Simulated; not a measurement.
`O=CC(F)(F)Cl` + `OC[SiH2]O` → `O=CO[SiH2]CO` + `FC(F)Cl`  (substitution at a C–C bond)

Isolated molecules relaxed with PBE0-D4/def2-TZVP; ΔE leaves out vibrations. CCSD(T)/CBS adds triple-zeta CCSD(T) − MP2 to the extrapolated MP2 energy (def2 sets, frozen cores). DFT in def2-TZVPP. B3LYP here is the variant with VWN-RPA as its local correlation; programs differ in this. One conformer a species, not always the lowest.

| level | ΔE (kJ/mol) | difference from CCSD(T)/CBS |
| --- | --- | --- |
| PBE-D4 | -61.7 | -3.8 |
| r2SCAN-D4 | -62.5 | -4.6 |
| PBE0-D4 | -64.1 | -6.2 |
| B3LYP-D4 | -65.2 | -7.3 |
| ωB97X-V | -64.9 | -7.0 |
| ωB97M-V | -61.6 | -3.7 |
| B2PLYP | -64.6 | -6.7 |
| PBE | -61.7 | -3.8 |
| r2SCAN | -62.3 | -4.4 |
| PBE0 | -63.9 | -6.0 |
| B3LYP | -65.3 | -7.4 |
| HF/def2-TZVPP | -75.8 | -17.9 |
| MP2/def2-TZVPP | -60.9 | -3.0 |
| SCS-MP2/def2-TZVPP | -61.0 | -3.1 |
| CCSD/def2-TZVPP | -61.1 | -3.2 |
| CCSD(T)/def2-TZVPP | -60.4 | -2.5 |
| HF/def2-QZVPP | -75.7 | -17.8 |
| MP2/def2-QZVPP | -59.4 | -1.5 |
| SCS-MP2/def2-QZVPP | -59.5 | -1.6 |
| HF/CBS(def2) | -75.7 | -17.8 |
| MP2/CBS(def2) | -58.3 | -0.4 |
| CCSD/CBS(def2) | -58.6 | -0.7 |
| CCSD(T)/CBS | -57.9 | 0 |

Largest T1 diagnostic among the species: 0.014.

In def2-TZVPP, CCSD(T) changes the Hartree–Fock value by +15.4 kJ/mol (the triples alone add +0.7 kJ/mol) and MP2 changes it by +15.0 kJ/mol.

CCSD(T)/CBS has its own doubt, a few kJ/mol and more with outer-core shells, so smaller differences from it don't rank the levels.

Wall-clock times of runs on species here (5 to 12 atoms): PBE-D4/def2-TZVPP single point (4 runs), 1.6 to 12 s each; r2SCAN-D4/def2-TZVPP single point (4 runs), 3.5 to 16 s each; MP2/def2-QZVPP single point (4 runs), 8.5 to 36 s each; PBE0-D4/def2-TZVP vibrational analysis (3 runs), 28 s to 3.4 min each. They ran on 2 to 4 threads of various Arm Neoverse and Intel Xeon processors (where recorded). Some hosts were shared, and the program was a development build.
